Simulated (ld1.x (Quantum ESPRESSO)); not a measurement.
## Pseudopotential generation for plutonium (Pu): ultrasoft, PBE, scalar-relativistic.

The input file (ld1.x (Quantum ESPRESSO) 7.5):

```
&input
   title='Pu', zed=94., rel=1, dft='PBE', iswitch=3,
   config='[Rn] 5f6 6d0 7s1 7p1',
   nld=4, rlderiv=3.20, eminld=-6.0, emaxld=5.0, deld=0.02
 /
 &inputp
   pseudotype=3, tm=.true., lloc=-1, rcloc=2.70,
   nlcc=.false.,
   which_augfun='PSQ', rmatch_augfun_nc=.true.,
   file_pseudopw='Pu.UPF', file_wfcaegen='ae.wfc', file_wfcncgen='nc.wfc', file_beta='beta', file_chi='chi', file_wfcusgen='us.wfc'
 /
8
6S  1  0   2.00   0.00  2.45  2.75  0.0
7S  2  0   1.00   0.00  2.45  2.75  0.0
6P  2  1   6.00   0.00  2.40  2.95  0.0
7P  3  1   1.00   0.00  2.40  2.95  0.0
6D  3  2   0.00   0.00  1.90  2.40  0.0
6D  3  2   0.00   2.55  1.90  2.40  0.0
5F  4  3   6.00   0.00  1.40  1.55  0.0
5F  4  3   0.00   2.15  1.40  1.55  0.0
 &test
   configts(1)='5f6 6s2 6p6 6d0 7s1 7p1'
 /
```

Command:

```bash
ld1.x < Pu.in > Pu.out
```

Output (shortened: banner, matrices, multipoles, cross overlaps and the repeated all-electron block are left out):

```
Program LD1 v.7.5
     --------------------------- All-electron run ----------------------------

     Pu
     scalar relativistic calculation

     atomic number is 94.00
     dft =PBE   lsd =0 sic =0 latt =0  beta=0.20 tr2=1.0E-14
     Exchange-correlation= PBE
                           (   1   4   3   4   0   0   0)
     mesh =1293 r(mesh) = 100.15362 a.u. xmin = -7.00 dx = 0.01250
     1 Ry =  13.60569312 eV, c = 137.03599908

     n l     nl                  e(Ry)          e(Ha)          e(eV)
     1 0     1S 1( 2.00)     -8997.1088     -4498.5544   -122411.9015
     2 0     2S 1( 2.00)     -1696.1055      -848.0528    -23076.6912
     2 1     2P 1( 6.00)     -1396.8885      -698.4442    -19005.6360
     3 0     3S 1( 2.00)      -431.1943      -215.5971     -5866.6971
     3 1     3P 1( 6.00)      -348.6326      -174.3163     -4743.3885
     4 0     4S 1( 2.00)      -111.2531       -55.6265     -1513.6751
     4 1     4P 1( 6.00)       -84.3288       -42.1644     -1147.3516
     3 2     3D 1(10.00)      -279.7217      -139.8609     -3805.8077
     5 0     5S 1( 2.00)       -24.9037       -12.4518      -338.8315
     5 1     5P 1( 6.00)       -16.4991        -8.2495      -224.4812
     4 2     4D 1(10.00)       -58.1594       -29.0797      -791.2983
     6 0     6S 1( 2.00)        -3.7172        -1.8586       -50.5746
     5 2     5D 1(10.00)        -7.8984        -3.9492      -107.4635
     4 3     4F 1(14.00)       -30.7184       -15.3592      -417.9457
     6 1     6P 1( 6.00)        -1.7594        -0.8797       -23.9383
     5 3     5F 1( 6.00)        -0.2557        -0.1279        -3.4795
     6 2     6D 1( 0.00)        -0.1798        -0.0899        -2.4456
     7 0     7S 1( 1.00)        -0.3523        -0.1761        -4.7930
     7 1     7P 1( 1.00)        -0.1228        -0.0614        -1.6707

     final scf error:  7.6E-15 reached in  45 iterations

     Etot =  -59141.884766 Ry,  -29570.942383 Ha, -804666.334846 eV

     Ekin =   70328.215614 Ry,   35164.107807 Ha,  956864.119536 eV
     Encl = -150426.854020 Ry,  -75213.427010 Ha,-2046661.613257 eV
     Eh   =   21938.402099 Ry,   10969.201050 Ha,  298487.166574 eV
     Exc  =    -981.648460 Ry,    -490.824230 Ha,  -13356.007699 eV

     normalization and overlap integrals

     s(1S/1S) =  1.000000  <r> =   0.0132  <r2> =    0.0002  r(max) =   0.0078
     s(2S/2S) =  1.000000  <r> =   0.0554  <r2> =    0.0037  r(max) =   0.0465
     s(2P/2P) =  1.000000  <r> =   0.0520  <r2> =    0.0033  r(max) =   0.0400
     s(3S/3S) =  1.000000  <r> =   0.1430  <r2> =    0.0235  r(max) =   0.1329
     s(3P/3P) =  1.000000  <r> =   0.1479  <r2> =    0.0254  r(max) =   0.1362
     s(4S/4S) =  1.000000  <r> =   0.3091  <r2> =    0.1078  r(max) =   0.2957
     s(4P/4P) =  1.000000  <r> =   0.3340  <r2> =    0.1266  r(max) =   0.3148
     s(3D/3D) =  1.000000  <r> =   0.1347  <r2> =    0.0212  r(max) =   0.1115
     s(5S/5S) =  1.000000  <r> =   0.6390  <r2> =    0.4562  r(max) =   0.6106
     s(5P/5P) =  1.000000  <r> =   0.7210  <r2> =    0.5832  r(max) =   0.6748
     s(4D/4D) =  1.000000  <r> =   0.3462  <r2> =    0.1378  r(max) =   0.3188
     s(6S/6S) =  1.000000  <r> =   1.4163  <r2> =    2.2423  r(max) =   1.2927
     s(5D/5D) =  1.000000  <r> =   0.8434  <r2> =    0.8080  r(max) =   0.7647
     s(4F/4F) =  1.000000  <r> =   0.3404  <r2> =    0.1354  r(max) =   0.2744
     s(6P/6P) =  1.000000  <r> =   1.7734  <r2> =    3.5474  r(max) =   1.5593
     s(5F/5F) =  1.000000  <r> =   1.4227  <r2> =    2.6117  r(max) =   0.9942
     s(6D/6D) =  1.000000  <r> =   3.4068  <r2> =   14.1684  r(max) =   2.4150
     s(7S/7S) =  1.000000  <r> =   4.0254  <r2> =   18.3640  r(max) =   3.4271
     s(7P/7P) =  1.000000  <r> =   6.0158  <r2> =   41.3031  r(max) =   5.0491

     ------------------------ End of All-electron run ------------------------

     --------------------- Generating US pseudopotential ---------------------

      Generating local potential from pseudized AE potential:
      Matching radius rcloc =   2.7000

      Local pseudo, rcloc= 2.669 Estimated cut-off energy=     3.51 Ry
      Wfc-us  6S rcutus= 2.737  Estimated cut-off energy=     7.81 Ry
      Wfc-us  7S rcutus= 2.737  Estimated cut-off energy=    15.84 Ry
      Wfc-us  6P rcutus= 2.950  Estimated cut-off energy=     9.97 Ry
      Wfc-us  7P rcutus= 2.950  Estimated cut-off energy=    18.52 Ry
      Wfc-us  6D rcutus= 2.415  Estimated cut-off energy=    19.01 Ry
      Wfc-us  6D rcutus= 2.415  Estimated cut-off energy=    29.58 Ry
      Wfc-us  5F rcutus= 1.540  Estimated cut-off energy=    66.24 Ry
      Wfc-us  5F rcutus= 1.540  Estimated cut-off energy=    92.64 Ry

     Q pseudized with Bessel functions
     Expected ecutrho=     299.4965 due to l1=  3   l2=  3

     ------------------- End of pseudopotential generation -------------------

     Computing logarithmic derivative in   3.19944
     Computing logarithmic derivative in   3.19944
     Computing the partial wave expansion
     R is outside the sphere for l=    0 j= 0.00
     R is outside the sphere for l=    0 j= 0.00
     R is outside the sphere for l=    1 j= 0.00
     R is outside the sphere for l=    1 j= 0.00
     R is outside the sphere for l=    2 j= 0.00
     R is outside the sphere for l=    2 j= 0.00
     R is outside the sphere for l=    3 j= 0.00
     R is outside the sphere for l=    3 j= 0.00

     ---------------------- Testing the pseudopotential ----------------------

     Pu
     scalar relativistic calculation

     atomic number is 94.00   valence charge is 16.00
     dft =PBE   lsd =0 sic =0 latt =0  beta=0.20 tr2=1.0E-14
     mesh =1293 r(mesh) = 100.15362 xmin = -7.00 dx = 0.01250

     n l     nl             e AE (Ry)        e PS (Ry)    De AE-PS (Ry)
     4 3     5F   1( 6.00)       -0.25574       -0.25573       -0.00001
     1 0     6S   1( 2.00)       -3.71717       -3.71715       -0.00001
     2 1     6P   1( 6.00)       -1.75943       -1.75942       -0.00001
     3 2     6D   1( 0.00)       -0.17975       -0.17974       -0.00001
     2 0     7S   1( 1.00)       -0.35228       -0.35228       -0.00000
     3 1     7P   1( 1.00)       -0.12280       -0.12280       -0.00000

     eps = 3.6E-16  iter = 11

     Etot =  -59141.884766 Ry,  -29570.942383 Ha, -804666.334846 eV
     Etotps =  -141.877925 Ry,     -70.938963 Ha,   -1930.347511 eV

     Ekin =      57.511373 Ry,      28.755687 Ha,     782.482098 eV
     Encl =    -292.354806 Ry,    -146.177403 Ha,   -3977.689777 eV
     Ehrt =     126.624058 Ry,      63.312029 Ha,    1722.808071 eV
     Ecxc =     -15.740337 Ry,      -7.870169 Ha,    -214.158199 eV
     Epseu=     -17.918213 Ry,      -8.959106 Ha,    -243.789704 eV

     ---------------------- End of pseudopotential test ----------------------
```

The ghost test of this file was not conclusive. Its overlap operator is not positive definite in a basis up to 400 Ry (lowest eigenvalue p -0.42), so the file is unfit for use: the generalised eigenproblem breaks down once the basis is large enough, and its test numbers describe a broken file.

Generation and configuration tests took about 2.7 s on one core of a shared server CPU.
